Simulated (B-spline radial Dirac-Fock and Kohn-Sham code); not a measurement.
Lr⁶⁺: non-radiative channels of the 3p3/2 vacancy

System: lawrencium as Lr⁶⁺, [Rn] 5f11.

Input of the calculation (task.json; shells as n, l, electrons):

```json
{"items": [{
  "Z": 103,
  "q": 6,
  "cfg": [[1, 0, 2], [2, 0, 2], [2, 1, 6], [3, 0, 2], [3, 1, 6], [3, 2, 10], [4, 0, 2], [4, 1, 6], [4, 2, 10], [4, 3, 14], [5, 0, 2], [5, 1, 6], [5, 2, 10], [5, 3, 11], [6, 0, 2], [6, 1, 6]],
  "A": 266,
  "rrms": 5.9465,
  "do": ["binding", "quiet", "decay"],
  "holes": ["K", "L1", "L2", "L3", "M1", "M2", "M3", "M4", "M5", "N1", "N2", "N3", "N4", "N5", "N6", "N7"]
}]}
```

Command: `python xray_run.py task.json out`

Level of theory: independent-particle rates on relativistic LDA orbitals of the hole state (multipoles up to L = 3, Coulomb Auger matrix elements, transition energies from Dirac-Fock); a B-spline atomic structure program. Kinetic energies are configuration averages from the vacuum level; the two-hole energies are estimated from single-hole states.

```tsv
transition	kinetic energy (eV)	width (meV)	share (%)
M3-M5N6	–	3110	24.8
M3-M5N7	–	3740	29.8
M3-M4O3	253.2	157	1.2
M3-M5O1	339.9	369	2.9
M3-M5O2	431.3	415	3.3
M3-M5O3	552.2	355	2.8
M3-M5O4	688.4	125	1.0
M3-M5O5	707.2	191	1.5
M3-M5P1	809.1	79.5	0.6
M3-M5P2	842.7	79.4	0.6
M3-M5O6	863.1	205	1.6
M3-M5O7	866.5	233	1.9
M3-N1N3	2019.5	95.4	0.8
M3-N2N3	2226.7	126	1.0
M3-N3N3	2675.2	148	1.2
M3-N1N7	–	81.7	0.7
M3-N3N4	3005.9	227	1.8
M3-N3N5	3087.7	289	2.3
M3-N2N7	–	80.6	0.6
M3-N3N6	–	229	1.8
M3-N3N7	–	260	2.1
M3-N4N7	–	75.7	0.6
M3-N6N7	–	280	2.2
M3-N7N7	–	112	0.9
```

A dash stands for an energy that rests on an unreliable hole state.

Coster-Kronig rates are the weakest part of this model and often come out 1.5 to 2.5 times too large. The listed channels hold 88 % of the non-radiative rate. Summed by principal shells, of 12.5 eV in all: MMN 54.6 %, MNN 18.4 %, MMO 18.2 %, MNO 5.5 %, MMP 2.2 %, MNP 0.5 %.
